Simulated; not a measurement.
Species: the magnesium ion Mg3+. Configuration: [He] 2p5 3p2 (not the ground configuration). Calculated with a radial shooting solver on a logarithmic mesh with Libxc functionals: scalar-relativistic Kohn-Sham, SCAN, spin-polarised, spherical densities, finite nucleus; open shells are filled with parallel spins first; meta-GGA in the generalised Kohn-Sham scheme; Fermi nuclear charge, rms radius 3.057 fm.

Normalised radial functions P(r) = r R(r), r in bohr:

```
   r/bohr * 2p up (the largest magnitude, 1.25, reaches the edge; | marks zero)
 0.005263 *
 0.007483 *
  0.01064 *
  0.01501 |*
  0.02134 |*
  0.03035 | *
  0.04315 |   *
  0.06135 |      *
  0.08654 |           *
   0.1231 |                    *
    0.175 |                               *
   0.2488 |                                           *
   0.3509 |                                                    *
    0.499 |                                                      *
   0.7096 |                                            *
    1.009 |                          *
    1.423 |          *
    2.024 |  *
    2.877 *
    4.091 *
    5.771 *
```

2p up: eigenvalue -133.21 eV, 0 radial nodes, <r> = 0.586 bohr, 90 % of the charge inside 0.968 bohr.

Cost: the run behind this took 0.13 s of wall time on one thread (processor not recorded).
